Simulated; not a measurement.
# MP2, SCS-MP2 and SOS-MP2 from spin components

System: C₄H₅ (SMILES C1[C@-]2C[C@H]12), charge -1, singlet, geometry from GFN2-xTB (a gas-phase anion, which may not be bound at this level). Level: MP2/6-31G. Sums are taken with unrounded values, so a last digit can differ.

Input for the program:
Input:
```yaml
crystal:
  periodic: [false, false, false]
  atoms:
    - {symbol: C, position_ang: [0.01838829, 1.09261235, 0.31793151]}
    - {symbol: C, position_ang: [0.04322136, -1.09887314, 0.29296768]}
    - {symbol: C, position_ang: [0.86364242, 0.01454600, -0.41782223]}
    - {symbol: C, position_ang: [-0.64697488, -0.00242694, -0.43053395]}
    - {symbol: H, position_ang: [-0.11541859, 1.12684033, 1.41520083]}
    - {symbol: H, position_ang: [-0.00676947, 2.10157076, -0.11435886]}
    - {symbol: H, position_ang: [-0.08949244, -1.16110732, 1.38913817]}
    - {symbol: H, position_ang: [0.04081885, -2.09803459, -0.16219775]}
    - {symbol: H, position_ang: [-1.49880154, -0.00441880, -1.10304047]}
basis:
  gaussian:
    orbitals: 6-31G
total_charge: -1
magnetization: {spin_polarized: false}
correlation: {method: mp2}
```

It gave an SCF energy of -154.102063 Eh, a same-spin correlation energy of -0.083852 Eh and an opposite-spin one of -0.276270 Eh.

### Question
Work out the MP2, SCS-MP2 (6/5 and 1/3) and SOS-MP2 (1.3 and 0) correlation and total energies.

### Answer
MP2: -0.276270 + (-0.083852) = -0.360122 Eh, total -154.462185 Eh, as the program printed. SCS-MP2: 1.2 × (-0.276270) + (-0.083852)/3 = -0.359475 Eh, total -154.461538 Eh. SOS-MP2: 1.3 × (-0.276270) = -0.359151 Eh, total -154.461214 Eh. Opposite spins carry 77 % of the MP2 correlation; same-spin pairs are already kept apart by exchange.
